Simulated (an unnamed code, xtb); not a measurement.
## C2H5Al2: 5 structures ranked

5 gas-phase structures of C2H5Al2, found in a search over its isomers (lower ones may exist). Each was relaxed with GFN2-xTB; where two conformers were screened, the lower at r2SCAN-D4/def2-SVP is listed:

A. a doublet given by its coordinates
B. a doublet given by its coordinates
C. `C=[CH][Al][AlH2]`, a doublet
D. `C=[C]([AlH])[AlH2]`, a doublet
E. `[AlH]/[CH]=[CH]/[AlH2]`, a doublet

B (Å):

| atom | x (Å) | y (Å) | z (Å) |
| --- | --- | --- | --- |
| C | -0.8692 | 2.2030 | -2.6301 |
| C | 0.6468 | -0.4317 | -2.7464 |
| Al | 1.0003 | 1.5091 | -2.3331 |
| Al | -1.1078 | 0.3469 | -3.4569 |
| H | -1.4035 | 2.2322 | -1.6627 |
| H | -1.1271 | 3.1424 | -3.1325 |
| H | 2.3046 | 2.2401 | -1.8958 |
| H | 1.3098 | -1.0902 | -3.3187 |
| H | 0.4368 | -0.9726 | -1.8059 |

Close contacts (Å): C1–Al3 2.02, C1–Al4 2.05, C2–Al3 2.02, C2–Al4 2.05, Al3–Al4 2.66, C1–H5 1.11, C1–H6 1.10, C2–H8 1.10, C2–H9 1.11, Al3–H7 1.56.

A (Å):

```xyz
9

C    -0.2564    0.2944   -0.5036
C     0.2660   -0.8998   -0.3016
Al   -1.8459   -0.9774   -0.4134
Al    2.0283   -1.7762   -0.0810
H    -2.4891   -1.5134   -1.7122
H     0.1558    1.2873   -0.6213
H    -2.6472   -1.1230    0.8993
H     3.4016   -1.0528   -0.0870
H     2.0995   -3.3101    0.1197
```

Close contacts (Å): C1–C2 1.32, C1–Al3 2.04, C2–Al3 2.12, C2–Al4 1.98, C1–H6 1.08, Al3–H5 1.55, Al3–H7 1.54, Al4–H8 1.55, Al4–H9 1.55.

Estimate their order in r2SCAN-D4/def2-SVP energy at these geometries, lowest first.

Calculated order at r2SCAN-D4/def2-SVP: B (0.000), E (1.469), D (1.528), A (1.728), C (2.023) eV.

Energies above the lowest of each column, in eV:

```tsv
structure	GFN2-xTB	HF/STO-3G	r2SCAN-D4/def2-SVP
B	0.923	0.000	0.000
E	0.666	1.391	1.469
D	0.742	1.636	1.528
A	0.000	1.528	1.728
C	0.939	3.581	2.023
```

r2SCAN-D4/def2-SVP puts B lowest; GFN2-xTB picks A. Some further structures that were screened fall inside this span and aren't listed. Flexible structures stand in one conformer each, not always the lowest. Frequencies (PBE0-D3(BJ)/def2-SVP) were run for B alone. Open shells are spin-unrestricted, some with notable spin contamination.

Over these structures GFN2-xTB departs from r2SCAN-D4/def2-SVP by 0.647 eV on average once a common shift is removed. The r2SCAN-D4/def2-SVP energy: about 2.9 s on a shared host (unnamed code).

Hardware for the timed runs behind this: 2 threads of Arm Neoverse V2. The machines were shared, and the unnamed code was a development build.
